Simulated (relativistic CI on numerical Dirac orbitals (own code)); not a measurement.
Line list: Electric-dipole lines, Og CVIII

Calculated at this level of theory: Dirac-Coulomb-Breit CI, KLI orbitals optimised for each configuration, a model potential for QED, unscaled Slater integrals (own radial code, finite nucleus).

CI space (outside the closed core [Ne]): 3s, 3p, 3d, 4s, 4p, 4d, 4f, 5s, 5p, 5d, 5f, 5g, 6s, 6p, 6d. Levels of other configurations are missing.

```csv
λ vac (Å),Lower,Upper,A (s⁻¹),log gf,S velocity/length
1.0647,3d 2D_5/2 [5],5f 2F°_7/2 [19],6.47e+14,-0.06,1.00
1.3916,3p 2P°_3/2 [3],4d 2D_5/2 [10],9.18e+14,0.20,0.99
1.4364,3d 2D_3/2 [4],4f 2F°_5/2 [11],1.92e+15,0.55,1.00
1.5392,3d 2D_5/2 [5],4f 2F°_7/2 [12],1.89e+15,0.73,1.00
1.8617,3p 2P°_3/2 [3],4s 2S_1/2 [6],6.74e+14,-0.15,1.00
2.7376,3p 2P°_1/2 [2],3d 2D_3/2 [4],2.26e+14,0.01,1.02
2.7612,3s 2S_1/2 [1],3p 2P°_3/2 [3],2.85e+14,0.12,1.00
3.0135,4p 2P°_3/2 [8],5d 2D_5/2 [17],1.78e+14,0.16,1.00
3.0869,4d 2D_3/2 [9],5f 2F°_5/2 [18],3.32e+14,0.45,1.00
3.2815,4d 2D_5/2 [10],5f 2F°_7/2 [19],3.50e+14,0.66,1.00
3.3256,4f 2F°_5/2 [11],5g 2G_7/2 [20],5.77e+14,0.88,1.00
3.4121,4f 2F°_7/2 [12],5g 2G_9/2 [21],5.78e+14,1.00,1.00
4.1407,4p 2P°_3/2 [8],5s 2S_1/2 [13],2.12e+14,0.04,1.00
6.7912,4p 2P°_1/2 [7],4d 2D_3/2 [9],6.25e+13,0.24,1.01
6.8248,4s 2S_1/2 [6],4p 2P°_3/2 [8],6.60e+13,0.27,1.01
7.8047,5p 2P°_3/2 [15],6s 2S_1/2 [22],8.14e+13,0.17,1.00
13.699,5p 2P°_1/2 [14],5d 2D_3/2 [16],2.08e+13,0.37,1.01
13.766,5s 2S_1/2 [13],5p 2P°_3/2 [15],2.08e+13,0.37,1.01
24.242,6p 2P°_1/2 [23],6d 2D_3/2 [25],8.21e+12,0.46,1.02
24.373,6s 2S_1/2 [22],6p 2P°_3/2 [24],8.01e+12,0.46,1.02
```

Terms are leading LS components. Brackets give the number of a level in order of energy, since labels repeat. The list gives strong lines, with weight on those to low levels. Levels whose partners in the same complex of configurations lie outside the list can be far off, and so can their lines. Rates are taken at the computed energies, electric ones in the length gauge. A velocity-to-length ratio far from 1 marks an uncertain rate.

At this charge energies of transitions that change n are usually good to better than 1 %, and those within a shell (Δn = 0) to a few per cent.

Problem. From the table, what is the radiative lifetime of 5f 2F°_7/2?

Solution. The listed rates from this level add up to about 9.98e+14 s⁻¹, 100 % of its decay; with all channels τ = 9.99e-16 s.

The calculation behind this needed 1.5 s of wall time on one thread (processor not recorded).
